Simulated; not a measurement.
Consider the formal exchange of groups at a Ge–C bond: `F[CH2][GeH2][GeH3]` + `[GeH3][GeH3]` → `[GeH3][GeH2][GeH2][GeH3]` + `CF`.

Program: an electronic-structure code. Geometries: PBE0-D4/def2-TZVP. ΔE: electronic, gas phase. CCSD(T)/CBS is the MP2 limit (def2-TZVPP, def2-QZVPP) plus CCSD(T) − MP2 in def2-TZVPP, frozen cores. This one scheme is used for every species. Functionals use def2-TZVPP. For Ge outer-core shells are correlated without core-valence functions, which leaves a few kJ/mol of doubt a bond. Scalar relativity is left out up to krypton. One conformer a species, not always the lowest.

`F[CH2][GeH2][GeH3]`:

Z-matrix (Å, degrees):
```
C
Ge 1 1.981
F 1 1.387 2 110.0
H 1 1.093 2 110.4 3 -119.5
H 1 1.093 2 111.1 3 119.8
Ge 2 2.421 1 109.5 3 50.7
H 2 1.542 1 107.6 3 171.5
H 2 1.539 1 109.2 3 -70.9
H 6 1.538 2 109.7 1 54.3
H 6 1.535 2 110.5 1 -65.8
H 6 1.537 2 110.3 1 173.8
```

`[GeH3][GeH3]`:

```xyz
8

Ge   -1.164   -0.263   -0.201
Ge    1.164    0.263    0.201
H    -1.392   -0.580   -1.688
H    -1.587   -1.484    0.631
H    -2.055    0.928    0.188
H     1.393    0.564    1.691
H     1.583    1.494   -0.618
H     2.057   -0.921   -0.203
```

`[GeH3][GeH2][GeH2][GeH3]`:

Z-matrix (Å, degrees):
```
Ge
Ge 1 2.423
H 1 1.538 2 109.6
H 1 1.538 2 110.0 3 -119.1
H 1 1.537 2 111.3 3 120.3
Ge 2 2.425 1 109.8 3 62.9
H 2 1.540 1 110.1 3 -175.2
H 2 1.540 1 109.2 3 -56.7
Ge 6 2.423 2 109.8 1 -50.1
H 6 1.540 2 110.5 1 -171.8
H 6 1.540 2 109.2 1 69.6
H 9 1.538 6 110.0 2 -56.0
H 9 1.538 6 109.6 2 63.1
H 9 1.537 6 111.3 2 -176.6
```

`CF`:

```xyz
5

C     0.026    0.036    0.042
F    -0.559   -0.784   -0.896
H     0.019   -0.467    1.011
H    -0.541    0.968    0.104
H     1.054    0.247   -0.260
```

```
         level  ΔE (kJ/mol)
        r2SCAN        -70.5
 HF/def2-TZVPP        -67.4
MP2/def2-QZVPP        -79.3
 MP2/CBS(def2)        -80.5
```

(1) What does CCSD(T)/CBS give? (Best estimate.)

Largest T1 diagnostic among the species: 0.012.

## Answers

(1) Computed: -75.5 kJ/mol. The listed levels differ from it by 5.0, 8.1, -3.8, -5.0 kJ/mol.

The D4 term adds −7.7 kJ/mol with B3LYP and −4.7 kJ/mol with PBE0; it sums over pairs of atoms, weighted by their polarisabilities, and B3LYP, whose exchange is more repulsive, gets the larger term. In def2-TZVPP, CCSD(T) changes the Hartree–Fock value by −6.3 kJ/mol (the triples alone add −0.9 kJ/mol) and MP2 changes it by −11.2 kJ/mol. From PBE to PBE0 (25 % exact exchange), in def2-TZVPP and without D4, ΔE moves by −3.3 kJ/mol.

B3LYP here is the variant with VWN-RPA as its local correlation; programs differ in this.

CCSD(T)/CBS has its own doubt, a few kJ/mol and more with outer-core shells, so smaller differences from it don't rank the levels.

Wall-clock times of runs on species here (5 to 14 atoms): CCSD(T)/def2-TZVPP single point (4 runs), 1.5 to 14 s each on 2 to 3 threads, plus one NVIDIA H100 GPU for 3 of the runs; PBE0-D4/def2-TZVPP single point (4 runs), 0.55 to 12 s each on 2 to 3 threads, plus one NVIDIA H100 GPU for one of the runs; MP2/def2-QZVPP single point (2 runs), 4.5 to 8.5 s each on one NVIDIA H100 GPU, with 2 to 3 threads; CCSD(T)/def2-QZVPP single point (2 runs), 6.5 to 16 s each on 2 threads, plus one NVIDIA H100 GPU for one of the runs; PBE0-D4/def2-TZVP relaxation (4 runs), 4.2 to 42 s each on 2 to 3 threads, plus one NVIDIA H100 GPU for 2 of the runs; PBE0-D4/def2-TZVP vibrational analysis (3 runs), 7.5 s to 2.9 min each on 2 to 3 threads, plus one NVIDIA H100 GPU for one of the runs. The processor was AMD EPYC 7R13 (where recorded). Some hosts and some GPUs were shared, and the program was a development build.
